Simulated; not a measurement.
Reactions of `BN[SiH2][SiH3]`.

Calculated with an electronic-structure code (gas phase, PBE0-D4/def2-TZVP geometries, no zero-point term in ΔE). CCSD(T)/CBS adds triple-zeta CCSD(T) − MP2 to the extrapolated MP2 energy (def2 sets, frozen cores). This one scheme is used for every species. DFT in def2-TZVPP. Each species was taken in one conformer, which may not be the lowest.

```json
{"reaction": "`BN[SiH2][SiH3]` + `COCN` → `BNCOC` + `N[SiH2][SiH3]`", "PBE0-D4 (kcal/mol)": "-1.1"}
{"reaction": "`BN[SiH2][SiH3]` + `C=CC[SiH3]` → `C=C([SiH3])C[SiH3]` + `BN[SiH3]`", "PBE0-D4 (kcal/mol)": "2.4"}
{"reaction": "`BN[SiH2][SiH3]` + `CCB(O)S` → `CCB(S)O[SiH3]` + `BN[SiH3]`", "PBE0-D4 (kcal/mol)": "-16.9"}
{"reaction": "`BN[SiH2][SiH3]` + `O[SiH2]S` → `O[SiH2]S[SiH2][SiH3]` + `BN`", "PBE0-D4 (kcal/mol)": "-8.8"}
```

Problem. Give the CCSD(T)/CBS values in the same order. (Best estimate.)

Solution. The program gave: -1.0, -0.1, -21.4, -6.9 kcal/mol.

Largest T1 diagnostic: 0.013, for `BN[SiH2][SiH3]`.

Wall times of runs on species here: PBE0-D4/def2-TZVP vibrational analysis (7 runs), 9 s to 4.7 min each. They ran on 2 to 4 threads of various AMD EPYC, Arm Neoverse and Intel Xeon processors (where recorded). Some shared hosts; development build.
